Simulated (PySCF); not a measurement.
H3O4P, charge +2, triplet (typed; the unrestricted solution is spin-contaminated), at a GFN2-xTB geometry of the parent state (a state made from the parent by changing its charge; the spin is typed, not shown lowest); PySCF with B3LYP/STO-3G.

Here is a job for PySCF.
```python
from pyscf import gto, scf, dft

mol = gto.M(
    atom='''
O     0.77918714    0.89800259    1.38981789
P    -0.01342712   -0.03654108    0.29402552
O     1.07614325   -0.55931002   -0.64721325
O    -0.93075699   -1.31479553   -0.92120897
O    -0.86101349    1.15096454   -0.32530846
H     1.63291358    0.52824969    1.60995054
H    -0.53564913   -2.18592303   -0.95431307
H    -1.40433700    0.80689686   -1.03471785
''',
    basis='sto-3g',
    charge=2,
    spin=2,
    verbose=4,
)

mf = dft.UKS(mol)
mf.xc = 'b3lyp'
mf.kernel()
```

It wrote (shortened):

```
PySCF version 2.14.0

[INPUT] verbose = 4
[INPUT] num. atoms = 8
[INPUT] num. electrons = 48
[INPUT] charge = 2
[INPUT] spin (= nelec alpha-beta = 2S) = 2
[INPUT] symmetry False subgroup None
[INPUT] Mole.unit = angstrom
[INPUT] Symbol           X                Y                Z      unit          X                Y                Z       unit  Magmom
[INPUT]  1 O      0.779187140000   0.898002590000   1.389817890000 AA    1.472450294383   1.696978954250   2.626375175121 Bohr   0.0
[INPUT]  2 P     -0.013427120000  -0.036541080000   0.294025520000 AA   -0.025373579442  -0.069052633496   0.555627706433 Bohr   0.0
[INPUT]  3 O      1.076143250000  -0.559310020000  -0.647213250000 AA    2.033616013299  -1.056942756525  -1.223055786690 Bohr   0.0
[INPUT]  4 O     -0.930756990000  -1.314795530000  -0.921208970000 AA   -1.758875799625  -2.484603461502  -1.740832656793 Bohr   0.0
[INPUT]  5 O     -0.861013490000   1.150964540000  -0.325308460000 AA   -1.627079685656   2.175007759686  -0.614743895404 Bohr   0.0
[INPUT]  6 H      1.632913580000   0.528249690000   1.609950540000 AA    3.085759451283   0.998247239486   3.042365594696 Bohr   0.0
[INPUT]  7 H     -0.535649130000  -2.185923030000  -0.954313070000 AA   -1.012230154562  -4.130795856079  -1.803390339393 Bohr   0.0
[INPUT]  8 H     -1.404337000000   0.806896860000  -1.034717850000 AA   -2.653812316593   1.524814076172  -1.955333352699 Bohr   0.0

nuclear repulsion = 268.142003301466
number of shells = 20
number of NR pGTOs = 96
number of NR cGTOs = 32
basis = sto-3g
ecp = {}

******** <class 'pyscf.dft.uks.UKS'> ********
method = UKS
initial guess = minao
damping factor = 0
level_shift factor = 0
DIIS = <class 'pyscf.scf.diis.CDIIS'>
diis_start_cycle = 1
diis_space = 8
diis_damp = 0
SCF conv_tol = 1e-09
SCF conv_tol_grad = None
SCF max_cycles = 50
direct_scf = True
direct_scf_tol = 1e-13
number electrons alpha = 25  beta = 23
XC library pyscf.dft.libxc version 7.1.2
    S. Lehtola, C. Steigemann, M. J. T. Oliveira, and M. A. L. Marques,  SoftwareX 7, 1–5 (2018)
XC functionals = b3lyp
    P. J. Stephens, F. J. Devlin, C. F. Chabalowski, and M. J. Frisch,  J. Phys. Chem. 98, 11623 (1994)
radial grids:
    Treutler-Ahlrichs [JCP 102, 346 (1995); DOI:10.1063/1.469408] (M4) radial grids

becke partition: Becke, JCP 88, 2547 (1988); DOI:10.1063/1.454033
pruning grids: <function nwchem_prune>
grids dens level: 3
symmetrized grids: False
atomic radii adjust function: <function treutler_atomic_radii_adjust>
small_rho_cutoff = 0
Set gradient conv threshold to 3.16228e-05
tot grids = 104936
init E= -636.64590222281

cycle= 1 E= -634.644231664192  delta_E=    2  |g|= 0.671  |ddm|= 2.75

cycle= 2 E= -631.862048698832  delta_E= 2.78  |g|= 1.99  |ddm|= 3.43
cycle= 3 E= -634.406983312976  delta_E= -2.54  |g|= 0.925  |ddm|= 3.01
cycle= 4 E= -634.934234828925  delta_E= -0.527  |g|= 0.317  |ddm|= 1.43
cycle= 5 E= -634.776307033219  delta_E= 0.158  |g|= 0.535  |ddm|= 1.23
cycle= 6 E= -635.017020104191  delta_E= -0.241  |g|= 0.04  |ddm|= 0.856
cycle= 7 E= -635.016685412781  delta_E= 0.000335  |g|= 0.0624  |ddm|= 0.181
cycle= 8 E= -635.019754863295  delta_E= -0.00307  |g|= 0.0104  |ddm|= 0.104
cycle= 9 E= -635.020209996974  delta_E= -0.000455  |g|= 0.011  |ddm|= 0.0748
cycle= 10 E= -635.020581834574  delta_E= -0.000372  |g|= 0.00886  |ddm|= 0.0821
cycle= 11 E= -635.020780036407  delta_E= -0.000198  |g|= 0.00547  |ddm|= 0.0492
cycle= 12 E= -635.020998096956  delta_E= -0.000218  |g|= 0.00374  |ddm|= 0.0714
cycle= 13 E= -635.021255968305  delta_E= -0.000258  |g|= 0.00229  |ddm|= 0.117
cycle= 14 E= -635.021331842823  delta_E= -7.59e-05  |g|= 0.00235  |ddm|= 0.0462
cycle= 15 E= -635.021403072783  delta_E= -7.12e-05  |g|= 0.00121  |ddm|= 0.0483
cycle= 16 E= -635.021423954387  delta_E= -2.09e-05  |g|= 0.0032  |ddm|= 0.0339
cycle= 17 E= -635.021426717333  delta_E= -2.76e-06  |g|= 0.00287  |ddm|= 0.00419
cycle= 18 E= -635.02144243695  delta_E= -1.57e-05  |g|= 0.00303  |ddm|= 0.0122
cycle= 19 E= -635.021450761767  delta_E= -8.32e-06  |g|= 0.0024  |ddm|= 0.00423
cycle= 20 E= -635.021523417824  delta_E= -7.27e-05  |g|= 0.00127  |ddm|= 0.0538
cycle= 21 E= -635.021594723606  delta_E= -7.13e-05  |g|= 0.00123  |ddm|= 0.0781
cycle= 22 E= -635.021594658559  delta_E= 6.5e-08  |g|= 0.00106  |ddm|= 0.00913
cycle= 23 E= -635.021636312497  delta_E= -4.17e-05  |g|= 0.00151  |ddm|= 0.072
cycle= 24 E= -635.021646737237  delta_E= -1.04e-05  |g|= 0.000433  |ddm|= 0.0234
cycle= 25 E= -635.021650704592  delta_E= -3.97e-06  |g|= 0.000215  |ddm|= 0.0272
cycle= 26 E= -635.021650916998  delta_E= -2.12e-07  |g|= 0.000222  |ddm|= 0.00461
cycle= 27 E= -635.021651082473  delta_E= -1.65e-07  |g|= 0.000135  |ddm|= 0.00359
cycle= 28 E= -635.021651116065  delta_E= -3.36e-08  |g|= 0.000102  |ddm|= 0.00341
cycle= 29 E= -635.021651138235  delta_E= -2.22e-08  |g|= 1.66e-05  |ddm|= 0.00188
cycle= 30 E= -635.021651137147  delta_E= 1.09e-09  |g|= 2.49e-05  |ddm|= 0.000275
cycle= 31 E= -635.021651140384  delta_E= -3.24e-09  |g|= 6.13e-06  |ddm|= 0.000684
cycle= 32 E= -635.021651140557  delta_E= -1.72e-10  |g|= 2.3e-06  |ddm|= 9.55e-05
Extra cycle  E= -635.021651140555  delta_E= 1.82e-12  |g|= 4.79e-06  |ddm|= 1.54e-05
converged SCF energy = -635.021651140555  <S^2> = 2.1613179  2S+1 = 3.1056838
```
